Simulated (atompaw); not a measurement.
## LDA (PW92) PAW (atompaw) dataset for cobalt (Co), scalar-relativistic all-electron reference.

atompaw 4.2.0.5 input, output lines left out:

```
Co 27
LDA-PW scalarrelativistic loggrid 1500 logderivrange -2 5 176
4 4 3 0 0 0
4 0 1
4 1 0
3 2 8
0 0 0
c
c
c
v
c
c
v
v
3
2.55 1.95 2.50 2.40
y
0.45
n
y
0.75
n
y
1.4
n
y
0.25
y
3
n
custom polynom gramschmidtortho sinc
4 0 troulliermartins
2.55
2.55
2.55
2.55
1.00
1.00
2.55
1.95
```

Problem. Estimate the cutoffs (Ry, on a coarse ladder) from which the occupation-weighted sum of valence levels, in a spherical-Bessel basis at the reference potential, stays within 10 and 1 mRy of its value at 400 Ry.

Solution. 140 Ry and 230 Ry.

Problem. Does the potential have ghost states?

Solution. No extra level below or beside the all-electron valence levels (s, p, d, f tested).

Problem. Is the overlap operator S = 1 + Σ q|β⟩⟨β| positive definite (Bessel basis up to 400 Ry)?

Solution. Yes: its lowest eigenvalue is 0.08 (s channel).

Problem. Which valence shell sets the plane-wave cutoff?

Solution. 3d: its level needs 160 Ry to come within 1 mRy, against 6 Ry for 4s.

Timing: the atompaw run behind this took 20 s of wall time on one thread (processor not recorded).
